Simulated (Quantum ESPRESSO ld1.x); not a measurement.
Problem. Pu LXXVII, configuration [Ar]. Calculated with ld1.x of Quantum ESPRESSO 7.5: Dirac Kohn-Sham, relativistic LDA (MacDonald-Vosko exchange, VWN5 correlation), spin-unpolarised, spherical densities, point nucleus. Some entries of the table are withheld. Estimate them.

orbital,occ.,eigenvalue (eV),<r> (bohr)
1s1/2,2,-127862.509,0.01327
2s1/2,2,(1),(2)
2p1/2,2,(3),0.04402
2p3/2,4,(4),0.05420
3s1/2,2,-11557.225,(5)
3p1/2,2,-11282.376,(6)
3p3/2,4,-10142.464,(7)

Solution. 
(1) 2s1/2 eigenvalue (eV): -29378.844
(2) 2s1/2 <r> (bohr): 0.05448
(3) 2p1/2 eigenvalue (eV): -28640.550
(4) 2p3/2 eigenvalue (eV): -24381.767
(5) 3s1/2 <r> (bohr): 0.1350
(6) 3p1/2 <r> (bohr): 0.1258
(7) 3p3/2 <r> (bohr): 0.1414

The run behind this took 0.6 s of wall time on one thread (processor not recorded).
